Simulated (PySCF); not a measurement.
PySCF job for GeH4O2S2, SMILES [OH][Ge]([OH])([SH])[SH], CAM-B3LYP/def2-TZVP. Geometry: PBE0-D3(BJ)/def2-SVP. The structure was generated by enumeration, and PubChem lists no compound with its InChIKey, so it may never have been made. Other conformers were not sampled.

```python
import numpy as np
from pyscf import gto, scf, dft, lo
from pyscf.data import radii
from pyscf.prop.polarizability import rks as pol

mol = gto.M(
    atom='''
    O     0.30592710   -1.43384866   -1.22762781
    Ge   -0.00000000   -0.00000000   -0.23440762
    O    -0.30592709    1.43384867   -1.22762780
    S    -1.86540786   -0.16101299    0.93036403
    S     1.86540786    0.16101299    0.93036404
    H    -0.50497419   -1.78049138   -1.61898897
    H     0.50497419    1.78049139   -1.61898895
    H    -2.36774156    0.92727827    0.30470874
    H     2.36774155   -0.92727827    0.30470874
    ''',
    basis='def2-TZVP',
    charge=0,
    spin=0,
    symmetry=True,
    max_memory=1600,
    verbose=4,
)
mf = dft.RKS(mol, xc='cam-b3lyp').density_fit(auxbasis='def2-universal-jkfit')
mf.grids.level = 3
mf.conv_tol = 1e-10
mf.max_cycle = 100
mf.kernel()
mf.analyze()

# [left out here: the lines that compute and print the populations, bond orders and multipoles]
```

Log of the run:

```
PySCF version 2.14.0

[INPUT] verbose = 4
[INPUT] num. atoms = 9
[INPUT] num. electrons = 84
[INPUT] charge = 0
[INPUT] spin (= nelec alpha-beta = 2S) = 0
[INPUT] symmetry True subgroup None
[INPUT] Mole.unit = angstrom
[INPUT] Symbol           X                Y                Z      unit          X                Y                Z       unit  Magmom
[INPUT]  1 O      0.305927100000  -1.433848660000  -1.227627810000 AA    0.578118433082  -2.709581271475  -2.319880343800 Bohr   0.0
[INPUT]  2 Ge     0.000000000000   0.000000000000  -0.234407620000 AA    0.000000000000   0.000000000000  -0.442966203311 Bohr   0.0
[INPUT]  3 O     -0.305927090000   1.433848670000  -1.227627800000 AA   -0.578118414185   2.709581290372  -2.319880324902 Bohr   0.0
[INPUT]  4 S     -1.865407860000  -0.161012990000   0.930364030000 AA   -3.525109966011  -0.304270453597   1.758133212847 Bohr   0.0
[INPUT]  5 S      1.865407860000   0.161012990000   0.930364040000 AA    3.525109966011   0.304270453597   1.758133231744 Bohr   0.0
[INPUT]  6 H     -0.504974190000  -1.780491380000  -1.618988970000 AA   -0.954262919074  -3.364641075349  -3.059445751992 Bohr   0.0
[INPUT]  7 H      0.504974190000   1.780491390000  -1.618988950000 AA    0.954262919074   3.364641094246  -3.059445714197 Bohr   0.0
[INPUT]  8 H     -2.367741560000   0.927278270000   0.304708740000 AA   -4.474383082150   1.752301971560   0.575816066361 Bohr   0.0
[INPUT]  9 H      2.367741550000  -0.927278270000   0.304708740000 AA    4.474383063253  -1.752301971560   0.575816066361 Bohr   0.0

nuclear repulsion = 602.057675513204
point group symmetry = C2
symmetry origin: [ 1.57477179e-09  2.02470659e-09 -8.99869592e-10]
symmetry axis x: [1.00000000e+00 4.15483415e-11 2.78820135e-09]
symmetry axis y: [ 4.15483316e-11 -1.00000000e+00  3.58321862e-09]
symmetry axis z: [ 2.78820135e-09 -3.58321861e-09 -1.00000000e+00]
num. orbitals of irrep A = 106
num. orbitals of irrep B = 102
number of shells = 80
number of NR pGTOs = 350
number of NR cGTOs = 208
basis = def2-TZVP
ecp = {}


[settings echo left out]
init E= -3026.23432635366
HOMO (B) = -0.316163656962985  LUMO (A) = -0.0617422013743152  gap/eV = 6.92316
cycle= 1 E= -3026.30876363813  delta_E= -0.0744  |g|= 1.26  |ddm|= 2.42
HOMO (B) = -0.248388150843404  LUMO (A) = 0.00633055823275846  gap/eV = 6.93125
cycle= 2 E= -3026.11693187658  delta_E= 0.192  |g|= 1.73  |ddm|= 1.46
HOMO (B) = -0.320442541569349  LUMO (A) = 0.0119331755373362  gap/eV = 9.04440
cycle= 3 E= -3026.54359660922  delta_E= -0.427  |g|= 0.104  |ddm|= 0.872
HOMO (B) = -0.333541214794217  LUMO (A) = 0.0133743951997557  gap/eV = 9.44005
cycle= 4 E= -3026.5456317615  delta_E= -0.00204  |g|= 0.0566  |ddm|= 0.112
HOMO (B) = -0.331293230475531  LUMO (A) = 0.0134566614905535  gap/eV = 9.38112
cycle= 5 E= -3026.54612700298  delta_E= -0.000495  |g|= 0.00919  |ddm|= 0.0344
HOMO (B) = -0.330070174830759  LUMO (A) = 0.0146478576592757  gap/eV = 9.38026
cycle= 6 E= -3026.54614378098  delta_E= -1.68e-05  |g|= 0.00356  |ddm|= 0.00991
HOMO (B) = -0.330382491850379  LUMO (A) = 0.0144488784145456  gap/eV = 9.38334
cycle= 7 E= -3026.54614626787  delta_E= -2.49e-06  |g|= 0.00045  |ddm|= 0.00314
HOMO (B) = -0.330375080689741  LUMO (A) = 0.0144545644409789  gap/eV = 9.38329
cycle= 8 E= -3026.54614638566  delta_E= -1.18e-07  |g|= 0.000107  |ddm|= 0.00101
HOMO (B) = -0.330379525286993  LUMO (A) = 0.0144630419319138  gap/eV = 9.38364
cycle= 9 E= -3026.54614639043  delta_E= -4.76e-09  |g|= 3.57e-05  |ddm|= 0.000195
HOMO (B) = -0.33038059679712  LUMO (A) = 0.0144599625727615  gap/eV = 9.38359
cycle= 10 E= -3026.54614639091  delta_E= -4.79e-10  |g|= 9.53e-06  |ddm|= 5.17e-05
HOMO (B) = -0.330380066530324  LUMO (A) = 0.0144608084980642  gap/eV = 9.38360
cycle= 11 E= -3026.54614639095  delta_E= -4e-11  |g|= 2.41e-06  |ddm|= 1.54e-05
HOMO (B) = -0.330380104963275  LUMO (A) = 0.0144605850647598  gap/eV = 9.38359
Extra cycle  E= -3026.54614639095  delta_E= -6.37e-12  |g|= 1.76e-06  |ddm|= 5.77e-06
converged SCF energy = -3026.54614639095
**** SCF Summaries ****
Total Energy =                       -3026.546146390951435
Nuclear Repulsion Energy =             602.057675513203549
One-electron Energy =                -5405.632875576108745
Two-electron Energy =                 1777.029053671953534
Two-electron Coulomb Energy =         1926.366129779610446
DFT Exchange-Correlation Energy =     -149.337076107656827
HOMO-LUMO gap [eV] =                     9.383593131756028
Wave-function symmetry = A
occupancy for each irrep:      A    B
                              22   20
**** MO energy ****
MO #1 (A #1), energy= -398.865753075448 occ= 2
MO #2 (B #1), energy= -88.9380969099168 occ= 2
MO #3 (A #2), energy= -88.9380966830548 occ= 2
MO #4 (A #3), energy= -49.8976841521968 occ= 2
MO #5 (B #2), energy= -44.4209569389545 occ= 2
MO #6 (A #4), energy= -44.4207263495307 occ= 2
MO #7 (B #3), energy= -44.4201627684148 occ= 2
MO #8 (B #4), energy= -19.2135039045815 occ= 2
[...]
pop of  0 O 4dxz          0.00012
pop of  0 O 4dx2-y2       0.00023
pop of  0 O 4f-3          0.00015
pop of  0 O 4f-2          0.00023
pop of  0 O 4f-1          0.00013
pop of  0 O 4f+0          0.00013
pop of  0 O 4f+1          0.00003
pop of  0 O 4f+2          0.00024
pop of  0 O 4f+3          0.00001
pop of  1 Ge 1s           1.99998
pop of  1 Ge 2s           1.99967
pop of  1 Ge 3s           1.99894
pop of  1 Ge 4s           0.98749
pop of  1 Ge 5s           0.00687
pop of  1 Ge 6s           0.00108
pop of  1 Ge 2px          1.99995
pop of  1 Ge 2py          1.99995
pop of  1 Ge 2pz          1.99995
pop of  1 Ge 3px          1.99976
pop of  1 Ge 3py          1.99976
pop of  1 Ge 3pz          1.99976
pop of  1 Ge 4px          0.66986
pop of  1 Ge 4py          0.51783
pop of  1 Ge 4pz          0.60530
pop of  1 Ge 5px          0.01314
pop of  1 Ge 5py          0.01082
pop of  1 Ge 5pz          0.01298
pop of  1 Ge 6px          0.00032
pop of  1 Ge 6py          0.00016
pop of  1 Ge 6pz          0.00029
pop of  1 Ge 3dxy         1.99943
pop of  1 Ge 3dyz         1.99912
pop of  1 Ge 3dz^2        1.99955
pop of  1 Ge 3dxz         1.99937
pop of  1 Ge 3dx2-y2      1.99927
pop of  1 Ge 4dxy         0.00496
pop of  1 Ge 4dyz         0.00587
pop of  1 Ge 4dz^2        0.00760
pop of  1 Ge 4dxz         0.00771
pop of  1 Ge 4dx2-y2      0.00846
pop of  1 Ge 5dxy         0.00292
pop of  1 Ge 5dyz         0.00105
pop of  1 Ge 5dz^2        0.00441
pop of  1 Ge 5dxz         0.00312
pop of  1 Ge 5dx2-y2      0.00265
pop of  1 Ge 6dxy         0.00084
pop of  1 Ge 6dyz         0.00066
pop of  1 Ge 6dz^2        0.00021
pop of  1 Ge 6dxz         0.00091
pop of  1 Ge 6dx2-y2      0.00051
pop of  1 Ge 4f-3         0.00114
pop of  1 Ge 4f-2         0.00116
pop of  1 Ge 4f-1         0.00168
pop of  1 Ge 4f+0         0.00028
pop of  1 Ge 4f+1         0.00103
pop of  1 Ge 4f+2         0.00245
pop of  1 Ge 4f+3         0.00094
pop of  2 O 1s            1.99995
pop of  2 O 2s            1.66785
pop of  2 O 3s            0.00391
pop of  2 O 4s            0.00091
pop of  2 O 5s            0.00009
pop of  2 O 2px           1.63099
pop of  2 O 2py           1.66869
pop of  2 O 2pz           1.74227
pop of  2 O 3px           0.00349
pop of  2 O 3py           0.00482
pop of  2 O 3pz           0.00550
pop of  2 O 4px           0.00042
pop of  2 O 4py           0.00059
pop of  2 O 4pz           0.00027
pop of  2 O 3dxy          0.00210
pop of  2 O 3dyz          0.00176
pop of  2 O 3dz^2         0.00125
pop of  2 O 3dxz          0.00234
pop of  2 O 3dx2-y2       0.00322
pop of  2 O 4dxy          0.00014
pop of  2 O 4dyz          0.00030
pop of  2 O 4dz^2         0.00014
pop of  2 O 4dxz          0.00012
pop of  2 O 4dx2-y2       0.00023
pop of  2 O 4f-3          0.00015
pop of  2 O 4f-2          0.00023
pop of  2 O 4f-1          0.00013
pop of  2 O 4f+0          0.00013
pop of  2 O 4f+1          0.00003
pop of  2 O 4f+2          0.00024
pop of  2 O 4f+3          0.00001
pop of  3 S 1s            1.99999
pop of  3 S 2s            1.99967
pop of  3 S 3s            1.72329
pop of  3 S 4s            0.00235
pop of  3 S 5s            0.00020
pop of  3 S 2px           1.99985
pop of  3 S 2py           1.99987
pop of  3 S 2pz           1.99989
pop of  3 S 3px           1.34542
pop of  3 S 3py           1.48276
pop of  3 S 3pz           1.68583
pop of  3 S 4px           0.00648
pop of  3 S 4py           0.00517
pop of  3 S 4pz           0.00198
pop of  3 S 5px           0.00038
pop of  3 S 5py           0.00027
pop of  3 S 5pz           0.00024
pop of  3 S 6px           0.00021
pop of  3 S 6py           0.00020
pop of  3 S 6pz           0.00022
pop of  3 S 3dxy          0.00322
pop of  3 S 3dyz          0.00901
pop of  3 S 3dz^2         0.00389
pop of  3 S 3dxz          0.00831
pop of  3 S 3dx2-y2       0.00662
pop of  3 S 4dxy          0.00054
pop of  3 S 4dyz          0.00019
pop of  3 S 4dz^2         0.00037
pop of  3 S 4dxz          0.00039
pop of  3 S 4dx2-y2       0.00020
pop of  3 S 4f-3          0.00005
pop of  3 S 4f-2          0.00026
pop of  3 S 4f-1          0.00016
pop of  3 S 4f+0          0.00048
pop of  3 S 4f+1          0.00019
pop of  3 S 4f+2          0.00026
pop of  3 S 4f+3          0.00050
pop of  4 S 1s            1.99999
pop of  4 S 2s            1.99967
pop of  4 S 3s            1.72329
pop of  4 S 4s            0.00235
pop of  4 S 5s            0.00020
pop of  4 S 2px           1.99985
pop of  4 S 2py           1.99987
pop of  4 S 2pz           1.99989
pop of  4 S 3px           1.34542
pop of  4 S 3py           1.48276
pop of  4 S 3pz           1.68583
pop of  4 S 4px           0.00648
pop of  4 S 4py           0.00517
pop of  4 S 4pz           0.00198
pop of  4 S 5px           0.00038
pop of  4 S 5py           0.00027
pop of  4 S 5pz           0.00024
pop of  4 S 6px           0.00021
pop of  4 S 6py           0.00020
pop of  4 S 6pz           0.00022
pop of  4 S 3dxy          0.00322
pop of  4 S 3dyz          0.00901
pop of  4 S 3dz^2         0.00389
pop of  4 S 3dxz          0.00831
pop of  4 S 3dx2-y2       0.00662
pop of  4 S 4dxy          0.00054
pop of  4 S 4dyz          0.00019
pop of  4 S 4dz^2         0.00037
pop of  4 S 4dxz          0.00039
pop of  4 S 4dx2-y2       0.00020
pop of  4 S 4f-3          0.00005
pop of  4 S 4f-2          0.00026
pop of  4 S 4f-1          0.00016
pop of  4 S 4f+0          0.00048
pop of  4 S 4f+1          0.00019
pop of  4 S 4f+2          0.00026
pop of  4 S 4f+3          0.00050
pop of  5 H 1s            0.63441
pop of  5 H 2s            0.00736
pop of  5 H 3s            0.00569
pop of  5 H 2px           0.00105
pop of  5 H 2py           0.00134
pop of  5 H 2pz           0.00144
pop of  6 H 1s            0.63441
pop of  6 H 2s            0.00736
pop of  6 H 3s            0.00569
pop of  6 H 2px           0.00105
pop of  6 H 2py           0.00134
pop of  6 H 2pz           0.00144
pop of  7 H 1s            0.86141
pop of  7 H 2s            0.00843
pop of  7 H 3s            0.00146
pop of  7 H 2px           0.00104
pop of  7 H 2py           0.00315
pop of  7 H 2pz           0.00146
pop of  8 H 1s            0.86141
pop of  8 H 2s            0.00843
pop of  8 H 3s            0.00146
pop of  8 H 2px           0.00104
pop of  8 H 2py           0.00315
pop of  8 H 2pz           0.00146
 [note: PySCF takes these on meta-Lowdin orbitals]
 ** Mulliken atomic charges  **
charge of    0O =     -0.74226
charge of    1Ge =      1.11881
charge of    2O =     -0.74226
charge of    3S =     -0.28889
charge of    4S =     -0.28889
charge of    5H =      0.34871
charge of    6H =      0.34871
charge of    7H =      0.12304
charge of    8H =      0.12304
Dipole moment(X, Y, Z, Debye): -0.00000, -0.00000, -1.20218
Mulliken charges [-0.5459  0.7374 -0.5459 -0.3203 -0.3203  0.3199  0.3199  0.1777  0.1777] spin [0. 0. 0. 0. 0. 0. 0. 0. 0.]
lowdin charges [-0.2391 -0.1626 -0.2391  0.0887  0.0887  0.1683  0.1683  0.0634  0.0634] spin [0. 0. 0. 0. 0. 0. 0. 0. 0.]
meta_lowdin charges [-0.7423  1.1188 -0.7423 -0.2889 -0.2889  0.3487  0.3487  0.123   0.123 ] spin [0. 0. 0. 0. 0. 0. 0. 0. 0.]
IAO charges [-0.7761  1.172  -0.7761 -0.2947 -0.2947  0.3668  0.3668  0.118   0.118 ] spin [0. 0. 0. 0. 0. 0. 0. 0. 0.]
bond order O1-Ge2: Mayer 1.063, Wiberg (Lowdin) 1.476
bond order Ge2-O3: Mayer 1.063, Wiberg (Lowdin) 1.476
bond order Ge2-S4: Mayer 1.091, Wiberg (Lowdin) 1.528
bond order Ge2-S5: Mayer 1.091, Wiberg (Lowdin) 1.528
bond order O1-H6: Mayer 0.883, Wiberg (Lowdin) 1.040
bond order O3-H7: Mayer 0.883, Wiberg (Lowdin) 1.040
bond order S4-H8: Mayer 0.946, Wiberg (Lowdin) 1.011
bond order S5-H9: Mayer 0.946, Wiberg (Lowdin) 1.011
dipole / D [-0.     -0.     -1.2022] traceless quadrupole (Buckingham) / D A [[ 2.0017  1.2552  0.    ]
 [ 1.2552  0.8402  0.    ]
 [ 0.      0.     -2.8419]]
ESP charges [-0.6835  0.699  -0.6835 -0.3023 -0.3023  0.4177  0.4177  0.2186  0.2186]
Isotropic polarizability 71.393103125
Polarizability anisotropy 24.8621996558
```

Self-consistency was reached.
